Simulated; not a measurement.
This singlet lies 1.53 eV below the relaxed triplet at the level frozen-core CCSD(T)/cc-pVTZ // B3LYP-D3(BJ)/def2-TZVP.

Species: C₂H₃NSi, SMILES `[C-]#[N+][Si]C` (lower singlet) (charge 0, multiplicity 1).

Give a relaxed geometry from the program with B3LYP-D3(BJ)/def2-TZVP.

the end point of this relaxation (outside a Z-matrix the atoms follow the SMILES, hydrogens last).
Bond lengths (Å): C1–N2 1.177, N2–Si3 1.772, Si3–C4 1.890, C4–H5 1.096, C4–H6 1.090, C4–H7 1.096. Angles (°): C1–N2–Si3 170.5, N2–Si3–C4 96.6, Si3–C4–H5 110.0, Si3–C4–H6 112.1, Si3–C4–H7 110.0, H5–C4–H6 109.0, H5–C4–H7 106.5, H6–C4–H7 109.1.
